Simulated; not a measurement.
All-electron atom: Au I in [Xe] 4f14 5d10 6s1.

All-electron calculation, scalar-relativistic Kohn-Sham, PBEsol, spin-unpolarised, spherical densities, finite nucleus; Fermi nuclear charge, rms radius 5.4371 fm. Program: a radial shooting solver on a logarithmic mesh with Libxc functionals.

Energy parts (hartree):
| part | energy |
|---|---|
| total | -19002.3673 |
| kinetic | 21247.1654 |
| electron-nucleus | -47277.9940 |
| Hartree | 7385.4435 |
| exchange-correlation | -356.9822 |

Orbitals (lengths in bohr, moments of r in powers of bohr; r(max) is where P^2 peaks):
| orbital | occ. | eigenvalue (hartree) | <1/r> | <r^4> | r(max) | <r> |
|---|---|---|---|---|---|---|
| 1s | 2 | -2966.148 | 95.67 | 4.253e-07 | 0.01043 | 0.01687 |
| 2s | 2 | -523.3972 | 22.44 | 0.00006232 | 0.06020 | 0.07115 |
| 2p | 6 | -452.6992 | 19.97 | 0.00005054 | 0.04982 | 0.06425 |
| 3s | 2 | -123.5299 | 8.318 | 0.002254 | 0.1697 | 0.1839 |
| 3p | 6 | -103.0128 | 7.591 | 0.002476 | 0.1690 | 0.1852 |
| 3d | 10 | -81.04034 | 7.145 | 0.001903 | 0.1376 | 0.1677 |
| 4s | 2 | -26.79711 | 3.566 | 0.05056 | 0.3828 | 0.4072 |
| 4p | 6 | -20.06573 | 3.220 | 0.06762 | 0.4029 | 0.4337 |
| 4d | 10 | -11.97163 | 2.886 | 0.09365 | 0.4104 | 0.4585 |
| 4f | 14 | -2.98414 | 2.462 | 0.1875 | 0.3753 | 0.4987 |
| 5s | 2 | -3.98211 | 1.461 | 1.355 | 0.8477 | 0.9269 |
| 5p | 6 | -2.19796 | 1.238 | 2.593 | 0.9524 | 1.073 |
| 5d | 10 | -0.25372 | 0.8258 | 21.39 | 1.216 | 1.619 |
| 6s | 1 | -0.21295 | 0.4472 | 149.4 | 2.314 | 2.846 |

The highest occupied level is 6s at -5.795 eV. Summed over all electrons, <r^2> = 59.91 bohr^2, which gives a Langevin (diamagnetic) susceptibility term of -47.4 x 10^-6 cm^3/mol. The electron density at the nucleus is 2.299e+06 e/bohr^3 (large components only).

Time and hardware: the run behind this took 0.22 s (wall time) on one thread (processor not recorded).
